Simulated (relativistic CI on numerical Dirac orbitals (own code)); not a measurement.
## Level scheme of Ac⁴⁸⁺

These numbers are calculated, not measured: Dirac-Coulomb-Breit CI, orbitals from a KLI potential per configuration, QED by a radiative potential, unscaled Slater integrals (own radial code, finite nucleus).

Configuration list (outside the closed core [Ar] 3d10): 4s2 4p6 4d5, 4s2 4p6 4d4 4f, 4s2 4p5 4d6, 4s 4p6 4d5 4f, 4p6 4d7, 4p5 4d8, 4s2 4p6 4d3 5s2, 4s2 4p6 4d2 4f 5s2, 4s 4p6 4d3 4f 5s2. Double excitations out of closed p, d and f shells are left out; levels of such configurations are missing from the list, as are those of other unlisted configurations, and high levels can miss mixing partners.

The lowest level is 4s2 4p6 4d5 2D_5/2, with 26 % of that term; Hund's rules for 4s2 4p6 4d5 give 6S with J = 5/2, of which the calculation keeps J, while another term leads.

| No. | Configuration | Term | J | E (cm⁻¹) | % | Landé g | Lifetime (s) |
| --- | --- | --- | --- | --- | --- | --- | --- |
| 1 | 4s2 4p6 4d5 | 2D | 5/2 | 0 | 26 | 1.261 |  |
| 2 | 4s2 4p6 4d5 | 6S | 5/2 | 327745 | 33 | 1.333 | 9.01e-07 |
| 3 | 4s2 4p6 4d5 | 4G | 7/2 | 379483 | 31 | 1.168 | 1.92e-06 |
| 4 | 4s2 4p6 4d5 | 4D | 3/2 | 386675 | 38 | 1.139 | 8.85e-07 |
| 5 | 4s2 4p6 4d5 | 2H | 11/2 | 388767 | 46 | 1.098 |  |
| 6 | 4s2 4p6 4d5 | 2G | 9/2 | 410883 | 34 | 1.133 | 1.22e-03 |
| 7 | 4s2 4p6 4d5 | 2D | 5/2 | 427421 | 37 | 1.128 | 4.53e-05 |
| 8 | 4s2 4p6 4d5 | 4P | 1/2 | 444237 | 38 | 1.759 | 1.88e-04 |
| 9 | 4s2 4p6 4d5 | 2F | 7/2 | 445749 | 40 | 1.066 | 3.96e-05 |
| 10 | 4s2 4p6 4d5 | 2D | 3/2 | 521200 | 64 | 0.804 | 1.15e-05 |
| 11 | 4s2 4p6 4d5 | 6S | 5/2 | 701974 | 37 | 1.326 | 4.47e-07 |
| 12 | 4s2 4p6 4d5 | 4D | 7/2 | 742375 | 52 | 1.211 | 7.85e-07 |
| 13 | 4s2 4p6 4d5 | 4G | 11/2 | 747136 | 51 | 1.094 | 1.17e-06 |
| 14 | 4s2 4p6 4d5 | 4G | 9/2 | 754882 | 64 | 1.144 | 1.17e-06 |
| 15 | 4s2 4p6 4d5 | 4D | 1/2 | 772529 | 79 | 0.438 | 6.30e-07 |
| 16 | 4s2 4p6 4d5 | 2I | 13/2 | 772772 | 100 | 1.070 | 5.89e-06 |
| 17 | 4s2 4p6 4d5 | 4P | 3/2 | 779671 | 54 | 1.163 | 4.69e-07 |
| 18 | 4s2 4p6 4d5 | 2F | 5/2 | 785068 | 42 | 1.023 | 8.36e-07 |
| 19 | 4s2 4p6 4d5 | 2H | 9/2 | 809502 | 52 | 1.104 | 7.29e-07 |
| 20 | 4s2 4p6 4d5 | 2G | 7/2 | 821190 | 61 | 0.986 | 2.35e-06 |
| 21 | 4s2 4p6 4d5 | 4F | 5/2 | 825821 | 65 | 1.052 | 6.77e-07 |
| 22 | 4s2 4p6 4d5 | 2D | 3/2 | 830302 | 83 | 0.862 | 1.73e-06 |
| 23 | 4s2 4p6 4d5 | 4P | 1/2 | 855509 | 47 | 1.749 | 9.30e-07 |
| 24 | 4s2 4p6 4d5 | 2G | 7/2 | 857756 | 48 | 1.032 | 1.35e-06 |
| 25 | 4s2 4p6 4d5 | 2G | 9/2 | 894803 | 81 | 1.105 | 2.45e-06 |
| 26 | 4s2 4p6 4d5 | 2P | 3/2 | 957195 | 74 | 1.182 | 2.34e-06 |
| 27 | 4s2 4p6 4d5 | 2D | 5/2 | 975540 | 81 | 1.179 | 1.44e-06 |
| 28 | 4s2 4p6 4d5 | 4P | 5/2 | 1123531 | 34 | 1.248 | 2.99e-07 |
| 29 | 4s2 4p6 4d5 | 2F | 7/2 | 1165107 | 28 | 1.183 | 4.34e-07 |
| 30 | 4s2 4p6 4d5 | 2H | 11/2 | 1174773 | 54 | 1.074 | 5.59e-07 |
| 31 | 4s2 4p6 4d5 | 4D | 3/2 | 1176044 | 32 | 1.008 | 3.50e-07 |
| 32 | 4s2 4p6 4d5 | 2G | 9/2 | 1203043 | 51 | 1.117 | 6.10e-07 |
| 33 | 4s2 4p6 4d5 | 2D | 5/2 | 1223748 | 58 | 1.112 | 5.54e-07 |
| 34 | 4s2 4p6 4d5 | 2G | 7/2 | 1236628 | 50 | 1.020 | 6.05e-07 |
| 35 | 4s2 4p6 4d5 | 2P | 1/2 | 1265337 | 44 | 1.364 | 5.92e-07 |
| 36 | 4s2 4p6 4d5 | 2D | 3/2 | 1335619 | 74 | 0.858 | 4.76e-07 |
| 37 | 4s2 4p6 4d5 | 2D | 5/2 | 1580936 | 36 | 1.159 | 2.61e-07 |
| 38 | 4s2 4p6 4d4 4f | 4G° | 5/2 | 2066060 | 28 | 0.852 | 7.45e-10 |
| 39 | 4s2 4p5 4d6 | 4G° | 11/2 | 2103890 | 42 | 1.279 | 7.52e-11 |
| 40 | 4s2 4p5 4d6 | 4D° | 7/2 | 2124145 | 29 | 1.261 | 3.84e-11 |
| 41 | 4s2 4p5 4d6 | 2D° | 5/2 | 2138275 | 30 | 1.261 | 6.85e-11 |
| 42 | 4s2 4p5 4d6 | 4F° | 9/2 | 2155901 | 40 | 1.259 | 7.01e-11 |
| 43 | 4s2 4p5 4d6 | 2P° | 1/2 | 2197975 | 40 | 1.160 | 7.28e-11 |
| 44 | 4s2 4p5 4d6 | 4D° | 7/2 | 2233229 | 30 | 1.239 | 8.93e-11 |
| 45 | 4s2 4p5 4d6 | 2D° | 5/2 | 2258787 | 15 | 1.176 | 2.97e-12 |

Energies count from the lowest computed level; ° marks odd parity; lifetimes are radiative, by E1, M1, E2, M2, E3 decay to levels of this space only; some are left blank where a channel outside the calculation adds to the decay or the decay crosses a small, uncertain gap.

The mean weight of the leading LS term, summed over parents, in these 45 levels is 48 %, and that of the leading jj configuration (from the same eigenvectors) 96 %, so jj coupling describes them better and the LS labels are nominal.

At this charge energies of transitions that change n are usually good to better than 1 %, and those within a shell (Δn = 0) to a few per cent.

LS names give the leading component of a level, which can be under half, so a name can repeat, a term be missing and a line seem to break the LS rules.

Time and hardware: the run behind this took 1.2 s of wall time on one thread of Arm Neoverse V1. The host was shared, so the time is rough.
